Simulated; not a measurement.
Cs, configuration [Xe] 6s1.

Method: scalar-relativistic Kohn-Sham, r2SCAN, spin-polarised, spherical densities, finite nucleus; open shells are filled with parallel spins first (spin-orbit coupling, left out, can overturn this in heavy ions); meta-GGA in the generalised Kohn-Sham scheme; Fermi nuclear charge, rms radius 4.8041 fm; computed with a radial shooting solver on a logarithmic mesh with Libxc functionals.

Energy parts (Ry):
total: -15575.3061
kinetic: 16410.0298
electron-nucleus: -37688.0917
Hartree: 6087.9431
exchange-correlation: -385.1873

Orbitals (lengths in bohr, moments of r in powers of bohr; <r^-3> diverges for s and p1/2; r(90%) holds 90 % of the orbital's charge):
orbital  occ.  eigenvalue (Ry)  r(90%)      <r>  <r^-3>   <1/r>
1s up       1        -2635.590  0.0470  0.02611       -   59.39
1s down     1        -2635.589  0.0470  0.02611       -   59.39
2s up       1        -414.7413   0.173   0.1121       -   13.66
2s down     1        -414.7412   0.173   0.1121       -   13.66
2p up       3        -371.8109   0.160  0.09822    6588   13.00
2p down     3        -371.8108   0.160  0.09822    6588   13.00
3s up       1        -86.73771   0.438   0.2984       -   4.933
3s down     1        -86.73741   0.438   0.2984       -   4.933
3p up       3        -72.83652   0.444   0.2966    1289   4.676
3p down     3        -72.83620   0.444   0.2966    1289   4.676
3d up       5        -52.45889   0.428   0.2735   176.5   4.422
3d down     5        -52.45858   0.428   0.2735   176.5   4.422
4s up       1        -16.56260   1.000   0.6954       -   2.011
4s down     1        -16.56174   0.999   0.6954       -   2.011
4p up       3        -12.09375    1.08   0.7397   260.2   1.850
4p down     3        -12.09285    1.08   0.7397   260.2   1.850
4d up       5         -5.56697    1.27   0.8370   28.34   1.582
4d down     5         -5.56564    1.27   0.8369   28.34   1.582
5s up       1         -2.02873    2.54    1.752       -  0.7476
5s down     1         -2.02596    2.54    1.754       -  0.7466
5p up       3         -1.03023    3.09    2.089   30.54  0.6209
5p down     3         -1.02714    3.07    2.080   30.63  0.6223
5d up       0         -0.02711    10.2    6.090  0.4443  0.2262
6s up       1         -0.17067    8.34    5.685       -  0.2164
6p up       0         -0.06152    11.0    7.514   1.550  0.1624

The highest occupied level is 6s up at -2.322 eV. The electron density at the nucleus is 3.063e+05 e/bohr^3 (large components only). The spin density at the nucleus is 7.508 e/bohr^3 (1s 0.051, 2s 0.021, 3s 0.009, 4s 0.026, 5s 0.312, 6s 7.087). The density falls to 0.001 e/bohr^3 at r = 4.74 bohr. Spin moment in Bohr magnetons: 1. Summed over all electrons, <r^2> = 87.96 bohr^2, which gives a Langevin (diamagnetic) susceptibility term of -69.7 x 10^-6 cm^3/mol.

The calculation behind this needed 0.27 s on one thread of Arm Neoverse V2. The host was shared with other jobs.
